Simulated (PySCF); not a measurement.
This PySCF input asks for the NMR shieldings of `C[S][GeH2][S][C@@H]1C[C@@H]1C#N`, C5H9GeNS2; the geometry comes from GFN2-xTB.

```python
import basis_set_exchange as bse
import numpy as np
from pyscf import gto, dft
from pyscf.prop import nmr

atoms = """
C     2.741253    1.154794    0.451809
S     2.003095   -0.510437    0.414559
Ge    0.956481   -0.421441   -1.550024
S    -1.083840   -1.325593   -1.433722
C    -1.463685   -1.368571    0.332702
C    -2.725297   -0.715374    0.784776
C    -1.402013   -0.120614    1.190097
C    -0.946897    1.069722    0.576904
N    -0.532509    1.997698    0.045895
H     1.970806    1.898147    0.266361
H     3.147929    1.276813    1.450402
H     3.535595    1.223670   -0.284336
H     0.947064    1.013142   -2.043727
H     1.684998   -1.246844   -2.602577
H    -1.158540   -2.297913    0.792713
H    -3.318300   -1.195109    1.548818
H    -3.299698   -0.185143    0.039323
H    -1.065202   -0.240631    2.214093
"""
names = dict.fromkeys(["C", "S", "Ge", "N", "H"], "pcSseg-1")
basis = {el: gto.basis.parse(bse.get_basis(n, elements=[el], fmt="nwchem")) for el, n in names.items()}
mol = gto.M(atom=atoms, basis=basis, charge=0, verbose=0)
mf = dft.RKS(mol, xc="PBE0")
mf.grids.level = 2
mf.grids.alignment = dft.numint.BLKSIZE   # the property module wants whole blocks of grid points
mf.conv_tol = 1e-9
mf.kernel()

calc = nmr.RKS(mf)   # GIAO
C = mf.mo_coeff
Co = C[:, mf.mo_occ > 0]
resp = mf.gen_response(singlet=True, hermi=2)
def vind(x):   # induced exchange potential for any number of trial vectors
    d = np.einsum("pi,xij,qj->xpq", C, 2 * x.reshape(-1, C.shape[1], Co.shape[1]), Co, optimize=True)
    return np.einsum("xpq,pi,qj->xij", resp(d - d.transpose(0, 2, 1)), C, Co, optimize=True).ravel()
mo1, _ = nmr.rhf.solve_mo1(calc, with_cphf=vind)
sigma = calc.kernel(mo1)
for i, s in enumerate(sigma):   # ppm
    print("%2d %-2s %9.2f" % (i, mol.atom_pure_symbol(i), np.trace(s) / 3))
```

Task: Give the expected output.

Result: 
```
 0 C     168.63
 1 S     680.63
 2 Ge   1334.81
 3 S     599.07
 4 C     160.70
 5 C     165.79
 6 C     176.74
 7 C      57.84
 8 N     -31.49
 9 H      28.82
10 H      29.67
11 H      29.45
12 H      25.56
13 H      26.06
14 H      29.15
15 H      30.34
16 H      30.52
17 H      29.91
```

These numbers come from an equivalent density-fitted implementation of the same equations, which agrees with the script to about 0.01 ppm for H and up to a few tenths of a ppm for heavy atoms, so last digits may differ.

Relativistic effects, spin–orbit coupling among them, are left out; they matter for Ge and for the light atoms bonded to it.

Size and cost of the density-fitted run: 236 basis functions, 110 s wall time on 1 thread of an Arm Neoverse N1, shared host; peak memory 1.1 GiB.
